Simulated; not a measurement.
**Molecular dynamics of Ca18HCl**

Input file:

```yaml
accuracy: low
crystal:
  lattice:
    - [7.891312, 0.0, 0.0]
    - [5.918484, 10.251115, 0.0]
    - [0.0, 0.0, 21.443229]
  atoms:
    - { symbol: Ca, position: [0.1666667, 0.1111111, 0.0466348] }
    - { symbol: Ca, position: [0.6666667, 0.1111111, 0.0466348] }
    - { symbol: Ca, position: [0.1666667, 0.4444444, 0.0466348] }
    - { symbol: Ca, position: [0.6666667, 0.4444444, 0.0466348] }
    - { symbol: Ca, position: [0.1666667, 0.7777778, 0.0466348] }
    - { symbol: Ca, position: [0.6666667, 0.7777778, 0.0466348] }
    - { symbol: Ca, position: [-0.1666667, 0.2222222, 0.196874] }
    - { symbol: Ca, position: [0.3333333, 0.2222222, 0.196874] }
    - { symbol: Ca, position: [-0.1666667, 0.5555556, 0.196874] }
    - { symbol: Ca, position: [0.3333333, 0.5555556, 0.196874] }
    - { symbol: Ca, position: [-0.1666667, 0.8888889, 0.196874] }
    - { symbol: Ca, position: [0.3333333, 0.8888889, 0.196874] }
    - { symbol: Ca, position: [0.0, 0.0, 0.3471133] }
    - { symbol: Ca, position: [0.5, 0.0, 0.3471133] }
    - { symbol: Ca, position: [0.0, 0.3333333, 0.3471133] }
    - { symbol: Ca, position: [0.5, 0.3333333, 0.3471133] }
    - { symbol: Ca, position: [0.0, 0.6666667, 0.3471133] }
    - { symbol: Ca, position: [0.5, 0.6666667, 0.3471133] }
    - { symbol: Cl, position: [0.3433818, 0.890344, 0.6245398] }
    - { symbol: H, position: [0.5187097, 0.8263574, 0.6455254] }
basis:
  ecutwfc: 420.0
kpoints:
  mp_grid: { grid: [3, 2, 1] }
hamiltonian:
  xc: pbesol
scf:
  occupations: { method: fermi_dirac, width: 0.05 }
  lower_state_search: "off"
md:
  timestep: 0.5
  n_steps: 360
  ensemble: nve
  initial_velocities: zero
  seed: 22568
  initial_site_velocities:
    - { site: 18, velocity: [0.0, 0.0, -0.007275] }
    - { site: 19, velocity: [0.0, 0.0, -0.007275] }
  constraints: [{ sites: [0, 1, 2, 3, 4, 5] }]
```

Run as:

```bash
$ dft run input.yaml --threads 4 --pin off --max-ram 10240MiB --backend cpu --events-out ev --progress --plain --runs-dir out
```

It starts from an unrelaxed structure (largest force component 0.23 eV/Å).

Output, in part (step lines):

```
md step     0: t =     0.00 fs  T =    55.3 K  F+E_penalty+E_count = -33359.18388846 eV  E_kin = 0.099993 eV  conserved = -33359.08389594 eV  (10 SCF iters)
md step     1: t =     0.50 fs  T =    55.3 K  F+E_penalty+E_count = -33359.18402654 eV  E_kin = 0.100129 eV  conserved = -33359.08389789 eV  (5 SCF iters)
md step     2: t =     1.00 fs  T =    55.5 K  F+E_penalty+E_count = -33359.18434524 eV  E_kin = 0.100442 eV  conserved = -33359.08390311 eV  (5 SCF iters)
md step     3: t =     1.50 fs  T =    55.7 K  F+E_penalty+E_count = -33359.18476267 eV  E_kin = 0.100853 eV  conserved = -33359.08390999 eV  (5 SCF iters)
md step     4: t =     2.00 fs  T =    56.0 K  F+E_penalty+E_count = -33359.18517131 eV  E_kin = 0.101255 eV  conserved = -33359.08391641 eV  (5 SCF iters)
md step     5: t =     2.50 fs  T =    56.1 K  F+E_penalty+E_count = -33359.18547100 eV  E_kin = 0.101551 eV  conserved = -33359.08392042 eV  (2 SCF iters)
md step     6: t =     3.00 fs  T =    56.2 K  F+E_penalty+E_count = -33359.18559844 eV  E_kin = 0.101678 eV  conserved = -33359.08392094 eV  (2 SCF iters)
md step     7: t =     3.50 fs  T =    56.2 K  F+E_penalty+E_count = -33359.18554437 eV  E_kin = 0.101626 eV  conserved = -33359.08391798 eV  (2 SCF iters)
[... lines left out ...]
md step   359: t =   179.50 fs  T =   209.8 K  F+E_penalty+E_count = -33359.46347182 eV  E_kin = 0.379581 eV  conserved = -33359.08389056 eV  (3 SCF iters)
md step   360: t =   180.00 fs  T =   210.2 K  F+E_penalty+E_count = -33359.46433431 eV  E_kin = 0.380440 eV  conserved = -33359.08389472 eV  (6 SCF iters)
```

The steps, from the saved trajectory:

```csv
time (fs),T (K),potential energy less start (eV),conserved less start (meV/atom)
0,55,0.000,0.00
6,56,-0.001,0.00
12,57,-0.004,0.00
18,59,-0.008,0.00
24,62,-0.013,0.00
30,66,-0.019,0.00
36,70,-0.027,0.00
42,75,-0.036,0.00
48,80,-0.045,0.00
54,86,-0.055,0.00
60,92,-0.066,0.00
66,98,-0.077,0.00
72,104,-0.088,0.00
78,110,-0.099,0.00
84,116,-0.111,0.00
90,123,-0.122,0.00
96,129,-0.133,0.00
102,135,-0.144,0.00
108,141,-0.155,0.00
114,147,-0.166,0.00
120,153,-0.177,0.00
126,159,-0.187,0.00
132,165,-0.198,0.00
138,171,-0.209,0.00
144,177,-0.220,0.00
150,183,-0.231,0.00
156,189,-0.242,0.00
162,195,-0.253,0.00
168,201,-0.263,0.00
174,206,-0.272,0.00
180,210,-0.280,0.00
```

The run went to its last step. The conserved energy stayed within 0.0013 meV per atom of its start (net change 5e-05 meV per atom), so the integration is sound. A run of 0.18 ps of so small a system gives no equilibrium averages. Limits of this set-up: coarse k mesh, slab without dipole correction, no dispersion correction for a molecule that may bind weakly, low accuracy level.

Mean squared displacements from the first frame to the last: Ca 0.08 Å², Cl 1.85 Å², H 2.88 Å².

Last frame:

```xyz
20
Lattice="7.8913 0.0000 0.0000 5.9185 10.2511 0.0000 0.0000 0.0000 21.4432" Properties=species:S:1:pos:R:3
Ca 1.973 1.139 1.000
Ca 5.918 1.139 1.000
Ca 3.946 4.556 1.000
Ca 7.891 4.556 1.000
Ca 5.918 7.973 1.000
Ca 9.864 7.973 1.000
Ca 0.000 2.278 4.035
Ca 3.946 2.277 4.037
Ca 1.972 5.696 4.036
Ca 5.920 5.696 4.036
Ca 3.945 9.113 4.037
Ca 7.892 9.111 4.041
Ca -0.002 0.000 7.000
Ca 3.946 -0.001 7.008
Ca 1.972 3.419 6.997
Ca 5.919 3.417 6.996
Ca 3.945 6.834 6.995
Ca 7.892 6.834 7.008
Cl 7.979 9.126 12.033
H 9.093 8.465 12.148
```

Time of the run: 49 min on 4 threads of Intel(R) Xeon(R) Platinum 8488C (Sapphire Rapids), with other jobs on the host, peak memory 3.5 GiB.
